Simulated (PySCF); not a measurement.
# NMR parameters of Hf(C5H4Br)Cl3

Hf(C5H4Br)Cl3, C5H4BrCl3Hf.

Geometry:
```
atom   x (Å)   y (Å)   z (Å)
 Hf1   0.106  -0.020  -1.355
  C2  -1.175  -0.010   0.798
 Br3  -3.039  -0.038   0.710
  C4  -0.337  -1.152   0.837
  C5   1.000  -0.688   0.877
  C6   0.980   0.729   0.859
  C7  -0.369   1.155   0.807
  H8  -0.673  -2.187   0.829
  H9   1.892  -1.313   0.896
 H10   1.855   1.379   0.860
 H11  -0.732   2.180   0.771
Cl12   2.312  -0.023  -2.169
Cl13  -0.923   1.845  -2.350
Cl14  -0.917  -1.902  -2.326
```

GIAO calculations in PySCF 2.14 on the PBE0-D3(BJ)/def2-SVP structure: isolated species, scalar relativity only through the core potential, equivalent atoms averaged; basis pcSseg-1 (def2-TZVP on Hf).

(1) Give the isotropic shieldings (ppm) with B3LYP, PBE0.

(2) And the chemical shifts, against references computed in the same way?

(3) Which part of the shielding of Br3 depends on the functional?

## Answers

(1) 
```json
{"atoms": "Br3", "environment": "bromine bonded to C", "B3LYP": "2040", "PBE0": "2091"}
{"atoms": "Cl12/Cl13/Cl14", "environment": "chlorine bonded to Hf", "B3LYP": "537", "PBE0": "561"}
{"atoms": "C2", "environment": "carbon bonded to 2 C, Br, Hf", "B3LYP": "53.5", "PBE0": "61.1"}
{"atoms": "C4/C7", "environment": "carbon bonded to 2 C, Hf, H", "B3LYP": "55.1", "PBE0": "61.4"}
{"atoms": "C5/C6", "environment": "carbon bonded to 2 C, Hf, H", "B3LYP": "59.7", "PBE0": "65.6"}
{"atoms": "H8/H11", "environment": "hydrogen on a carbon bonded to 2 C, Hf", "B3LYP": "24.77", "PBE0": "24.53"}
{"atoms": "H9/H10", "environment": "hydrogen on a carbon bonded to 2 C, Hf", "B3LYP": "24.96", "PBE0": "24.72"}
{"atoms": "HOMO–LUMO gap (eV)", "environment": "–", "B3LYP": "5.41", "PBE0": "5.84"}
```

(2) 
| atoms | nucleus, reference | B3LYP | PBE0 |
| --- | --- | --- | --- |
| Br3 | 79Br, HBr | 505 | 493 |
| Cl12/Cl13/Cl14 | 35Cl, HCl | 393 | 382 |
| C2 | 13C, TMS | 125.7 | 123.3 |
| C4/C7 | 13C, TMS | 124.1 | 123.0 |
| C5/C6 | 13C, TMS | 119.5 | 118.8 |
| H8/H11 | 1H, TMS | 6.61 | 6.74 |
| H9/H10 | 1H, TMS | 6.42 | 6.55 |

(3) Diamagnetic: B3LYP 3121, PBE0 3121 ppm; paramagnetic: B3LYP -1081, PBE0 -1029 ppm. The diamagnetic part, set mainly by inner electrons, hardly moves; the paramagnetic part goes with low-lying magnetically allowed excitations and carries the spread.

Hf is described by an effective core potential, so it has no shielding of its own here; spin–orbit effects on the atoms bonded to it, which can be large, are absent, and the values of these neighbours are rough. Relativistic effects, spin–orbit coupling among them, are left out; they matter for Br and for the light atoms bonded to it. The averaged Cl atoms aren't alike in the static structure (σ from 510 to 551 ppm); the average presumes fast exchange among these sites.

Wall times with 14 atoms in the input: B3LYP/pcSseg-1 Hf:def2-TZVP NMR shielding, 97 s; PBE0/pcSseg-1 Hf:def2-TZVP NMR shielding, 2.5 min. They ran on one thread of AMD EPYC. The times give a sense of scale, and aren't a controlled comparison. The hosts were shared with other jobs, which can slow a run.
